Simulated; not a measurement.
Input:

Input:
```yaml
crystal:
  periodic: [false, false, false]
  atoms:
    - {symbol: C, position_ang: [0.02588439, 0.01144456, -1.23030756]}
    - {symbol: C, position_ang: [0.01695385, 0.00512397, 0.11335967]}
    - {symbol: C, position_ang: [0.11826473, 0.03420598, 1.38645749]}
    - {symbol: H, position_ang: [-0.96661781, -0.30464710, -1.61705762]}
basis:
  gaussian:
    orbitals: def2-TZVP
total_charge: -1
magnetization: {spin_polarized: false}
correlation: {method: mp2, electrons: outside_noble_gas}
relax: {f_tol: 0.003, max_steps: 100}
```

Question: Predict the final energy.

Answer: -114.46898 Eh (MP2/def2-TZVP). The basis has 99 functions.

It need not be the lowest isomer of its formula.
